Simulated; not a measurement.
Results of a calculation; reference values are marked as such.
All-electron atom: Lv in [Rn] 5f14 6d10 7s2 7p4 (a chosen configuration; the ground configuration is not known). Code: a radial shooting solver on a logarithmic mesh with Libxc functionals. Model: Dirac Kohn-Sham, OLYP, spin-unpolarised, spherical densities, finite nucleus; open shells are shared between the two j in proportion to 2j + 1; Fermi nuclear charge, rms radius 6.12 fm (estimated from 0.836 A^(1/3) + 0.57 fm).

Unscreened Slater integrals over Kohn-Sham orbitals (hartree). Large and small components are both included.

\begin{tabular}{lr}
integral & value \\ \hline
F0(7p3/2,7p3/2) & 0.26891 \\
F2(7p3/2,7p3/2) & 0.14220 \\
F0(7p3/2,7p1/2) & 0.31080 \\
G2(7p3/2,7p1/2) & 0.12882 \\
F0(7p3/2,7s1/2) & 0.32378 \\
G1(7p3/2,7s1/2) & 0.12429 \\
F0(7p3/2,6d5/2) & 0.33777 \\
F2(7p3/2,6d5/2) & 0.10419 \\
G1(7p3/2,6d5/2) & 0.038756 \\
G3(7p3/2,6d5/2) & 0.032318 \\
F0(7p1/2,7p1/2) & 0.38906 \\
F0(7p1/2,7s1/2) & 0.41920 \\
G1(7p1/2,7s1/2) & 0.28116 \\
F0(7p1/2,6d5/2) & 0.45702 \\
G3(7p1/2,6d5/2) & 0.10510 \\
F0(7s1/2,7s1/2) & 0.45932 \\
F0(7s1/2,6d5/2) & 0.51527 \\
G2(7s1/2,6d5/2) & 0.18128 \\
F0(6d5/2,6d5/2) & 0.62264 \\
F2(6d5/2,6d5/2) & 0.33430 \\
F4(6d5/2,6d5/2) & 0.22629 \\
\end{tabular}

Cost: the run behind this took 0.16 s (wall time) on one thread (processor not recorded).
